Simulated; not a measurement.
Consider the formal exchange of groups at a B–O bond: `OCBO[SiH3]` + `[AlH3]` → `OC[BH][AlH2]` + silanol.

Computed with an electronic-structure code on PBE0-D4/def2-TZVP structures; ΔE is electronic, products minus reactants. CBS: MP2 limit from def2 TZ/QZ plus the TZ coupled-cluster correction, frozen cores. This one scheme is used for every species. Functionals use def2-TZVPP. Each species was taken in one conformer, which may not be the lowest.

| level | ΔE (kJ/mol) | difference from CCSD(T)/CBS |
| --- | --- | --- |
| PBE-D4 | 153.6 | -15.0 |
| PBE | 151.9 | -16.7 |
| PBE0 | 158.3 | -10.3 |
| SCS-MP2/def2-TZVPP | 178.2 | 9.6 |
| CCSD/def2-TZVPP | 172.4 | 3.8 |
| CCSD(T)/def2-TZVPP | 171.3 | 2.7 |
| HF/def2-QZVPP | 187.6 | 19.0 |
| MP2/def2-QZVPP | 175.5 | 6.9 |
| HF/CBS(def2) | 187.7 | 19.1 |
| MP2/CBS(def2) | 174.1 | 5.5 |
| CCSD(T)/CBS | 168.6 | 0 |

Largest T1 diagnostic among the species: 0.012.

In def2-TZVPP, CCSD(T) changes the Hartree–Fock value by −15.4 kJ/mol (the triples alone add −1.0 kJ/mol) and MP2 changes it by −10.0 kJ/mol. From PBE to PBE0 (25 % exact exchange), in def2-TZVPP and without D4, ΔE moves by +6.4 kJ/mol.

CCSD(T)/CBS has its own doubt, a few kJ/mol and more with outer-core shells, so smaller differences from it don't rank the levels.

Wall times of runs on species here (4 to 12 atoms): PBE-D4/def2-TZVPP single point (4 runs), 0.4 to 3.2 s each; CCSD(T)/def2-TZVPP single point (4 runs), 0.85 s to 3.1 min each. They ran on 2 to 4 threads of Arm Neoverse V1 or Arm Neoverse V2 (where recorded). Some hosts were shared, and the program was a development build.
